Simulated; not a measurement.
Reactions of BBrClF, SMILES `FB(Cl)Br`.

Program: an electronic-structure code. Geometries: PBE0-D4/def2-TZVP. ΔE: electronic, gas phase. CCSD(T)/CBS adds triple-zeta CCSD(T) − MP2 to the extrapolated MP2 energy (def2 sets, frozen cores). This one scheme is used for every species, atoms too. DFT in def2-TZVPP. Open shells (•) are unrestricted, without spin–orbit coupling. Spin–orbit coupling would lower the free atoms: a little for Cl. For Br outer-core shells are correlated without core-valence functions, so the limit isn't a true one: a few kJ/mol of doubt a bond, and 10 to 20 or more in all where bonds break to atoms. Scalar relativity is left out up to krypton. Each species was taken in one conformer, which may not be the lowest.

```tsv
reaction	ωB97X-V (kJ/mol)	MP2/CBS(def2) (kJ/mol)	PBE-D4 (kJ/mol)	ωB97M-V (kJ/mol)
`FB(Cl)Br` + H₂ → `FBBr` + HCl	56	64	63	58
`FB(Cl)Br` + H–F → `FB(F)Br` + HCl	-64	-51	-55	-64
`FB(Cl)Br` + `N=C=O` → `O=C=NB(F)Cl` + HBr	-35	-29	-30	-35
`FB(Cl)Br` → `F[B]Br`• + Cl•	511	533	508	519
`FB(Cl)Br` + NH₃ → `NB(Cl)Br` + H–F	8	-4	6	8
`FB(Cl)Br` + `OCC(O)(F)F` → `OCB(F)Br` + `OC(F)(F)Cl`	135	140	124	134
`FB(Cl)Br` + ethanol → `CCOB(F)Cl` + HBr	-77	-70	-68	-78
```

(1) Give the CCSD(T)/CBS values in the same order. (Best estimate.)

Largest T1 diagnostic: 0.018, for `N=C=O`.

## Answers

(1) The calculation gave: 55, -58, -32, 510, 2, 138, -75 kJ/mol.

Wall-clock times of runs on species here (2 to 11 atoms): PBE-D4/def2-TZVPP single point (17 runs), 0.1 to 4.3 s each; PBE0-D4/def2-TZVP vibrational analysis (15 runs), 0.15 s to 3.2 min each. They ran on 2 to 4 threads of various AMD EPYC and Arm Neoverse processors (where recorded). Some hosts were shared with other jobs. The program was a development build.
